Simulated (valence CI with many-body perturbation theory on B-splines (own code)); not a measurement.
Values are calculated unless marked as measured or tabulated.
# From CI to CI+MBPT in Bk⁷⁶⁺

Method: valence CI with perturbative core correlation (CI+MBPT): three valence electrons over a frozen Dirac-Fock core [Ar], a basis of 9 s, 9 p, 10 d, 8 f, 5 g, 3 h, 1 i functions for each j, with the one-electron correlation potential Σ1 (screened to all orders), the two-electron term Σ2, the three-electron term Σ3, Breit, model QED; selected single and double excitations, second order for the rest (own B-spline code, finite nucleus).

The last digits are not significant, and no measured levels were compared; by estimate large intervals hold to a few tenths of a per cent, small ones and those within an open d or f shell to about a per cent. Only levels of the ground parity were solved; by the run's estimate the other parity begins above the list, which can be wrong where configurations are misplaced.

Each rung adds one term. CI alone is the Dirac-Coulomb CI over the frozen core; QED comes last and gives the full result, which names the levels. Energies are above (3d3/2^3) J=3/2 on the same rung, in cm⁻¹.

Levels are named by their leading jj configuration (3d3/2^4 stands for four electrons in 3d with j = 3/2), which in mixed levels can hold well under half, so a name can repeat and another be missing. Letters in brackets count levels of one name in rising energy.

```json
{"Level": "(3d3/2^2 3d5/2) J=5/2 [a]", "CI alone": "2052020", "Σ1": "+4953", "Σ2": "+5897", "Σ3": "+74", "Breit": "-43215", "QED": "+5049", "Full": "2024780"}
{"Level": "(3d3/2^2 3d5/2) J=3/2", "CI alone": "2114980", "Σ1": "+4960", "Σ2": "+3416", "Σ3": "+1074", "Breit": "-37091", "QED": "+5036", "Full": "2092380"}
{"Level": "(3d3/2^2 3d5/2) J=9/2", "CI alone": "2177540", "Σ1": "+4981", "Σ2": "+5947", "Σ3": "-94", "Breit": "-74978", "QED": "+5047", "Full": "2118450"}
{"Level": "(3d3/2^2 3d5/2) J=7/2", "CI alone": "2185520", "Σ1": "+4997", "Σ2": "+4261", "Σ3": "+41", "Breit": "-64444", "QED": "+5061", "Full": "2135440"}
{"Level": "(3d3/2^2 3d5/2) J=1/2", "CI alone": "2182790", "Σ1": "+4979", "Σ2": "+1301", "Σ3": "+1417", "Breit": "-42077", "QED": "+5041", "Full": "2153450"}
{"Level": "(3d3/2^2 3d5/2) J=5/2 [b]", "CI alone": "2471960", "Σ1": "+5073", "Σ2": "-1580", "Σ3": "+377", "Breit": "-38536", "QED": "+5081", "Full": "2442370"}
```

The middle columns are the shifts that each term adds.

Question: How does the ionisation energy move along the ladder, and which term matters most?

Answer: CI alone 10077, + Σ1 10079, + Σ2 10086, + Σ3 10086, + Breit 10073, + QED 10073 eV. The largest step is Breit, -13 eV. NIST lists 10070 ± 110 eV (theoretical).

The calculation behind this took 29 s of wall time on one thread of Arm Neoverse V1. The host was shared, so the time is rough.
